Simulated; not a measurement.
Reactions of `FC(F)=CCl`.

Program: an electronic-structure code. Geometries: PBE0-D4/def2-TZVP. ΔE: electronic, gas phase. CBS: MP2 limit from def2 TZ/QZ plus the TZ coupled-cluster correction, frozen cores. This one scheme is used for every species, atoms too. Double bonds are as drawn, so ΔE can hold a change between cis and trans. Functionals use def2-TZVPP. Open shells (•) are unrestricted, without spin–orbit coupling. Spin–orbit coupling would lower the free atoms: a little for C, Cl, F. Each species was taken in one conformer, which may not be the lowest.

```
                                           reaction  B2PLYP (kJ/mol)  HF/CBS(def2) (kJ/mol)  r2SCAN-D4 (kJ/mol)  CCSD(T)/CBS(def2) (kJ/mol)
               `FC(F)=CCl` + NH₃ → `NC=C(F)F` + HCl              -11                    -15                 -11                         -10
`FC(F)=CCl` + `C[SiH3]` → `F/C(=C/Cl)C[SiH3]` + H–F              -39                    -25                 -35                         -57
         `FC(F)=CCl` + CH₃OH → `OC/C(F)=C/Cl` + H–F              -52                    -39                 -48                         -66
         `FC(F)=CCl` + `FCF` → `FC(F)=CC(F)F` + HCl              -55                    -57                 -59                         -58
                `FC(F)=CCl` + H₂ → `F/C=C/Cl` + H–F              -85                    -91                 -70                         -94
               `FC(F)=CCl` → 2 C• + Cl• + 2 F• + H•             2311                   1574                2368                        2332
```

Largest T1 diagnostic: 0.012, for `FC(F)=CC(F)F`.

Wall times of runs on species here (2 to 12 atoms): PBE0-D4/def2-TZVPP single point (13 runs), 0.05 to 7 s each on 2 to 4 threads, plus one NVIDIA H100 GPU for one of the runs; PBE0-D4/def2-TZVP vibrational analysis (11 runs), 0.15 s to 4 min each on 2 to 4 threads. They ran on various AMD EPYC, Arm Neoverse and Intel Xeon processors (where recorded). Some hosts and some GPUs were shared, and the program was a development build.
